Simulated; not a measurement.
The gradient vanishes at this geometry of C2H5ClSi2 (drawn as [SiH3][SiH2]C#CCl).

```xyz
10

Si    -1.6540    -0.5849     0.5544
Si     0.6936    -0.6476     0.3653
C      1.2747     0.7585    -0.6335
C      1.6232     1.7052    -1.3014
Cl     2.0992     2.9729    -2.1969
H     -2.1969     0.5903    -0.1753
H     -2.2474    -1.8235    -0.0171
H     -2.0505    -0.4893     1.9850
H      1.1307    -1.9092    -0.2886
H      1.3272    -0.5722     1.7080
```
Charge 0, spin multiplicity 1.

### Question
Is this stationary point a minimum or a saddle point for PBE0/def2-TZVP, restricted? Give the evidence from the Hessian.

### Answer
First-order saddle, 101i cm⁻¹. Modes (cm⁻¹): 101i, 58, 124, 203, 372, 393, 404, 404, 467, 530, 582, 726 (the lowest ones). The lowest imaginary mode moves mainly H7, H8, H6. Stepping along it and relaxing lowers the energy by 1.06 kcal/mol: the bonds are kept (that point against this one: another conformation, C–Si–Si–H torsions 60/180° against 0/120°), and the point group is then Cs (minimum).
